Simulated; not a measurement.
All-electron atom: Ra I in [Rn] 7s2.

All-electron calculation, non-relativistic Kohn-Sham, PBE, spin-polarised, spherical densities, point nucleus; relativity is left out, which matters for an element this heavy. Program: a radial shooting solver on a logarithmic mesh with Libxc functionals.

Energy parts (Ry):
part                        energy
total                  -46196.3494
kinetic                 46186.5398
electron-nucleus      -109664.0434
Hartree                 18091.5994
exchange-correlation     -810.4452

Orbitals (lengths in bohr, moments of r in powers of bohr; r(90%) holds 90 % of the orbital's charge):
\begin{tabular}{lrrrr}
orbital & occ. & eigenvalue (Ry) & <r> & r(90%) \\ \hline
1s & 2 & -6729.690 & 0.01719 & 0.0305 \\
2s & 2 & -1154.762 & 0.07207 & 0.110 \\
2p & 6 & -1115.276 & 0.06081 & 0.0980 \\
3s & 2 & -285.3897 & 0.1801 & 0.262 \\
3p & 6 & -266.2873 & 0.1711 & 0.254 \\
3d & 10 & -230.6158 & 0.1485 & 0.229 \\
4s & 2 & -69.15060 & 0.3880 & 0.553 \\
4p & 6 & -60.50122 & 0.3885 & 0.560 \\
4d & 10 & -44.43308 & 0.3874 & 0.572 \\
4f & 14 & -22.34212 & 0.3806 & 0.592 \\
5s & 2 & -14.29459 & 0.8206 & 1.16 \\
5p & 6 & -11.10279 & 0.8626 & 1.23 \\
5d & 10 & -5.63841 & 0.9847 & 1.44 \\
6s & 2 & -2.09324 & 1.880 & 2.68 \\
6p & 6 & -1.26352 & 2.143 & 3.10 \\
7s & 2 & -0.21992 & 5.225 & 7.57 \\
\end{tabular}

The highest occupied level is 7s at -2.992 eV. Virial ratio -V/T = 2.00021. The density falls to 0.001 e/bohr^3 at r = 5.72 bohr. Summed over all electrons, <r^2> = 123.8 bohr^2, which gives a Langevin (diamagnetic) susceptibility term of -98.1 x 10^-6 cm^3/mol.

Time and hardware: the run behind this took 0.47 s (wall time) on one thread (processor not recorded).
